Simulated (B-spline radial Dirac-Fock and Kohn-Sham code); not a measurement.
# Internal conversion coefficients of Rf at 1000 keV

Z = 104 (rutherfordium), transition energy 1000 keV. Method: a Dirac-Hartree-Slater potential of the neutral atom with a Latter tail (no hole, which puts coefficients of high multipoles low close above an edge), finite nucleus with surface currents. Computed with a radial finite-basis atomic code. Subshells that would emit electrons below 1 keV are left out.

| subshell | electron energy (keV) | E1 | E3 | M3 | M4 | M5 |
| --- | --- | --- | --- | --- | --- | --- |
| K | 842.31 | 0.00477 | 0.0335 | 0.259 | 0.391 | 0.588 |
| L1 | 968.96 | 0.000755 | 0.00889 | 0.0704 | 0.129 | 0.236 |
| L2 | 969.84 | 0.000140 | 0.00981 | 0.0185 | 0.0418 | 0.0915 |
| L3 | 977.09 | 4.11e-05 | 0.000670 | 0.00379 | 0.0168 | 0.0592 |
| M1 | 991.84 | 0.000179 | 0.00232 | 0.0183 | 0.0345 | 0.0655 |
| M2 | 992.26 | 3.77e-05 | 0.00279 | 0.00531 | 0.0123 | 0.0274 |
| M3 | 993.99 | 1.19e-05 | 0.000205 | 0.00120 | 0.00549 | 0.0198 |
| M4 | 994.66 | 1.50e-07 | 3.69e-06 | 2.49e-05 | 0.000136 | 0.000581 |
| M5 | 994.99 | 2.09e-07 | 1.64e-06 | 1.79e-06 | 2.31e-05 | 0.000176 |
| total |  | 0.00602 | 0.0602 | 0.386 | 0.651 | 1.13 |

Q: For a pure E3 transition, what fraction of decays emits a photon?

A: 1/(1 + α) = 0.943 with the total α = 0.0602; the total includes the outer subshells that are not listed.
